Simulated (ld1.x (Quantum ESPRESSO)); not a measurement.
**neptunium: variants of one TM semilocal potential**

Base potential:

```json
{
 "Element": "Np (Z = 93)",
 "Generator": "ld1.x (Quantum ESPRESSO) 7.5",
 "Type": "norm-conserving Troullier–Martins (semilocal form)",
 "Functional": "Wu–Cohen",
 "Relativity": "scalar-relativistic",
 "Frozen core": "[Xe] 4f14 5d10 6s2",
 "Valence charge": "13",
 "Reference configuration": "5f4 6p6 6d1 7s2 7p0",
 "Partial waves": "7s (bound): rc 3.10 bohr; 6p (bound): rc 1.80 bohr; 6d (bound): rc 3.35 bohr; 5f (bound): rc 1.80 bohr",
 "Local potential": "the f channel",
 "Core correction": "none"
}
```

Cutoffs, loose and tight: the cutoffs (Ry, on a coarse ladder) from which the occupation-weighted sum of valence levels, in a spherical-Bessel basis at the reference potential, stays within 10 and 1 mRy of its value at 400 Ry. They do not see the model core or the augmentation charge, which bear on the density cutoff. Test errors are all-electron minus pseudo excitation energies from the reference, over the configurations 5f4 6p6 6d1 7s1 7p0; 5f4 6p6 6d1 7s0 7p0; 5f4 6p6 6d0 7s0 7p0; 5f5 6p6 6d0 7s2 7p0; 5f4 6p6 6d2 7s1 7p0; 5f4 6p6 6d2 7s0 7p0; 5f4 6p6 6d1 7s1.5 7p0. A dash means not determined; rows that change the core or the reference have their own tests.

A true bound ghost makes a file unfit for plane-wave use even where its test errors are small: the radial tests pick states by their node count and pass the ghost by.

In the semilocal form every listed channel keeps its own potential, so the choice of the local channel does not act on these tests. It acts once the file is put into the separable form.

A semilocal file is local in each channel, so a ghost entry of none says nothing of the separable form that plane-wave codes build from it.

| change | outcome | cutoff, loose | cutoff, tight | bound ghosts | largest test error (meV) |
| --- | --- | --- | --- | --- | --- |
| base | generated | 90 Ry | 100 Ry | none | -87 |
| core [Xe] 4f14 5d10, valence charge 15; reference 5f4 6s2 6p6 6d1 7s2 7p0; waves now 6p (bound): rc 1.80 bohr; 6d (bound): rc 3.70 bohr; 5f (bound): rc 1.85 bohr; 6s (bound): rc 2.05 bohr; local potential the s channel; core correction Bessel-smoothed model core, default radius (core density twice the valence density) | failed: the pseudo-atom did not reach self-consistency | – | – | – | – |
| wave 7s (bound): rc 3.10 bohr becomes 7s (bound): rc 2.24 bohr | generated | 90 Ry | 100 Ry | s | +231 |
| wave 6p (bound): rc 1.80 bohr becomes 6p (bound): rc 2.68 bohr | generated | 90 Ry | 100 Ry | none | -47 |
| wave 5f (bound): rc 1.80 bohr becomes 5f (bound): rc 2.54 bohr | generated | 55 Ry | 90 Ry | none | -35 |
| functional PBE | generated | 90 Ry | 100 Ry | none | -87 |
| wave 6d (bound): rc 3.35 bohr becomes 6d (bound): rc 2.58 bohr | generated | 90 Ry | 100 Ry | none | -94 |
| local potential the p channel | generated | 90 Ry | 100 Ry | none | -87 |

Cost: 8 timed runs behind this (1 unconverged or failed) lasted 2 to 4.3 s of wall time each (median 2.9 s), on one thread (processor not recorded).
